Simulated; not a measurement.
Ag(CO)(SiH3) (CH₃AgOSi). Total charge 0; triplet. Geometry PBE0-D4/def2-SVP, that of the neutral singlet; atoms count from 1.

Cartesian coordinates in Å:
```
Ag -0.544 0.067 -0.680
C -1.849 0.227 -2.353
O -2.533 0.311 -3.243
Si 0.954 -0.117 1.218
H 0.388 -0.926 2.352
H 1.318 1.210 1.823
H 2.266 -0.772 0.883
```

In the def2 sets Ag takes a core potential; there is no spin–orbit coupling. At PBE0-D4/def2-TZVP a singlet of charge 0 lies 3.21 eV below the triplet at the same geometry.

Question: Estimate the Mulliken populations from the PBE0/def2-TZVP orbitals of the program.

Answer: 
| atom | charge (e) | spin (α − β) | d electrons |
| --- | --- | --- | --- |
| Ag1 | 0.07 | 0.84 | 9.74 |
| C2 | -0.13 | 0.34 | – |
| O3 | -0.03 | 0.13 | – |
| Si4 | 0.05 | 0.58 | – |
| H5 | 0.01 | 0.04 | – |
| H6 | 0.01 | 0.04 | – |
| H7 | 0.01 | 0.02 | – |
Mulliken values depend strongly on the basis.

Question: Where does the spin sit?

Answer: Summed by element: Ag 0.84, C 0.34, O 0.13, Si 0.58, H 0.10, of 2 unpaired in all. Largest on single atoms: Ag1 0.84, Si4 0.58, C2 0.34.

Question: And the Mayer bond orders between heavy atoms (over 0.3)?

Answer: Ag1–C2 0.98 (2.13 Å); Ag1–Si4 0.79 (2.43 Å); C2–O3 2.24 (1.13 Å).
